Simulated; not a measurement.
The numbers below are computed, except where a source is named.
Rn25+, 61 electrons, occupied as [Kr] 4d10 4f14 5s1. Code: a radial shooting solver on a logarithmic mesh with Libxc functionals. Model: scalar-relativistic Kohn-Sham, PBE, spin-polarised, spherical densities, finite nucleus; open shells are filled with parallel spins first (spin-orbit coupling, left out, can overturn this in heavy ions); Fermi nuclear charge, rms radius 5.6915 fm.

Radial electron density D(r) = 4 pi r^2 rho(r):

| r (bohr) | D(r) (e/bohr) | spin D(r) |
|---|---|---|
| 0.00189 | 36.09 | 0.0380 |
| 0.002442 | 48.84 | 0.0501 |
| 0.003179 | 64.76 | 0.0639 |
| 0.004107 | 82.08 | 0.0765 |
| 0.005348 | 99.84 | 0.0846 |
| 0.006908 | 113.8 | 0.0827 |
| 0.008995 | 121.3 | 0.0657 |
| 0.01171 | 119.5 | 0.0346 |
| 0.01513 | 111.8 | 0.00512 |
| 0.0197 | 107.2 | 0.00581 |
| 0.02545 | 116.9 | 0.0634 |
| 0.03314 | 142.2 | 0.160 |
| 0.0428 | 163.1 | 0.191 |
| 0.05574 | 157.4 | 0.0821 |
| 0.07258 | 133.8 | -0.00597 |
| 0.09375 | 132.9 | 0.185 |
| 0.1221 | 153.8 | 0.380 |
| 0.1577 | 141.1 | 0.0960 |
| 0.2053 | 99.03 | 0.0845 |
| 0.2652 | 94.58 | 0.697 |
| 0.3454 | 104.5 | 0.318 |
| 0.4497 | 72.64 | 0.134 |
| 0.5809 | 30.02 | 1.75 |
| 0.7564 | 7.637 | 2.04 |
| 0.9771 | 1.296 | 0.724 |
| 1.272 | 0.09486 | 0.0734 |
| 1.644 | 0.002216 | 0.00195 |

D(r) has 4 maxima, at r = 0.00974, 0.0467, 0.130, 0.329 bohr, and minima at 0.0192, 0.0831, 0.237 bohr, inside which lie 1.86, 10.96, 30.43 electrons.

Cost: the run behind this took 0.23 s (wall time) on one thread (processor not recorded).
